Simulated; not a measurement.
Reactions of CH6F2SiSn (`F[SiH2][CH2][SnH2][F]`).

Isolated molecules relaxed with PBE0-D4/def2-TZVP; ΔE leaves out vibrations. CCSD(T)/CBS adds triple-zeta CCSD(T) − MP2 to the extrapolated MP2 energy (def2 sets, frozen cores). This one scheme is used for every species. DFT in def2-TZVPP. def2 core potentials past Kr. For Ga, Ge, Sn outer-core shells are correlated without core-valence functions, which leaves a few kJ/mol of doubt a bond. Scalar relativity is left out up to krypton. One conformer a species, not always the lowest.

| reaction | CCSD(T)/CBS(def2) (kJ/mol) |
| --- | --- |
| `F[SiH2][CH2][SnH2][F]` + `C=N` → `C=N[SiH2]F` + `[CH3][SnH2][F]` | -36 |
| `F[SiH2][CH2][SnH2][F]` + `BC(=C)C` → `C=C(C)[SiH2]F` + `B[CH2][SnH2][F]` | ? |
| `F[SiH2][CH2][SnH2][F]` + CH₃NH₂ → `CN[SiH2]F` + `[CH3][SnH2][F]` | ? |
| `F[SiH2][CH2][SnH2][F]` + `C[NH][GeH3]` → `C[N]([GeH3])[SiH2]F` + `[CH3][SnH2][F]` | -70 |
| `F[SiH2][CH2][SnH2][F]` + `[OH][GaH][F]` → `[OH][GaH][SiH2]F` + `F[CH2][SnH2][F]` | 225 |
| `F[SiH2][CH2][SnH2][F]` + H–F → `F[CH2][SnH2][F]` + `F[SiH3]` | 145 |
| `F[SiH2][CH2][SnH2][F]` + CH₃NH₂ → `C[NH][SnH2][F]` + `C[SiH2]F` | -6 |
| `F[SiH2][CH2][SnH2][F]` + `C[NH][AlH2]` → `C[NH][SnH2][F]` + `F[SiH2][CH2][AlH2]` | ? |
| `F[SiH2][CH2][SnH2][F]` + H–F → `[F][SnH2][F]` + `C[SiH2]F` | -55 |
| `F[SiH2][CH2][SnH2][F]` + `C=CCS` → `F[SiH2]CS` + `C=C[CH2][SnH2][F]` | 17 |

(1) Fill in the missing values. (An estimate is asked.)

Largest T1 diagnostic: 0.015, for `[OH][GaH][F]`.

## Answers

(1) The calculation gave: `F[SiH2][CH2][SnH2][F]` + `BC(=C)C` → `C=C(C)[SiH2]F` + `B[CH2][SnH2][F]`: +4.1 kJ/mol; `F[SiH2][CH2][SnH2][F]` + CH₃NH₂ → `CN[SiH2]F` + `[CH3][SnH2][F]`: -58.8 kJ/mol; `F[SiH2][CH2][SnH2][F]` + `C[NH][AlH2]` → `C[NH][SnH2][F]` + `F[SiH2][CH2][AlH2]`: +79.1 kJ/mol.

Wall times of runs on species here (2 to 13 atoms): PBE0-D4/def2-TZVPP single point (24 runs), 0.15 to 11 s each on 2 to 4 threads, plus one NVIDIA H100 GPU for one of the runs; PBE0-D4/def2-TZVP vibrational analysis (21 runs), 1.2 s to 3.5 min each on 2 to 4 threads, plus one NVIDIA H100 GPU for one of the runs. They ran on various AMD EPYC, Arm Neoverse and Intel Xeon processors (where recorded). Some hosts and some GPUs were shared with other jobs. The program was a development build.
